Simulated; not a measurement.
Trial structure: CH3Cl2Si (intended: SMILES C[Si](Cl)Cl), flat 2D drawing taken as the geometry.

```xyz
7

C     -0.9845     0.0002     0.0000
Si     1.0106     0.0002     0.0000
Cl     2.0081    -1.7276     0.0000
Cl     2.0081     1.7280     0.0000
H     -2.0732     0.0002     0.0000
H     -0.9845     1.0840     0.0000
H     -0.9845    -1.0848     0.0000
```
Charge 0, spin multiplicity 2.

Does this structure survive relaxation with B3LYP (VWN5)/def2-TZVP, unrestricted, and what comes out?

After 20 energy evaluations the energy has fallen by 461.8 kJ/mol and the intended bonds are there. The end point (Cs): minimum.

Final geometry:
Bonds (Å): C1–Si2 1.876, C1–H5 1.093, C1–H6 1.091, C1–H7 1.091, Si2–Cl3 2.076, Si2–Cl4 2.076; angles (°): Si2–C1–H5 109.6, Si2–C1–H6 110.0, Si2–C1–H7 110.0, H5–C1–H6 109.0, H5–C1–H7 109.0, H6–C1–H7 109.1, C1–Si2–Cl3 109.2, C1–Si2–Cl4 109.2, Cl3–Si2–Cl4 109.0.

At the end point <S²> = 0.75. The run left the plane of its flat start without a push: numerical noise or an electronic solution of lower symmetry broke it. Bonds are judged by distance (1.2 times the sum of covalent radii, 1.32 for bridging hydrogen, 1.5 where pieces are held stiffly; atoms across a flat four-ring of two O, N, S or halogen bridges, and doubly bridged s-block atoms, are not joined).
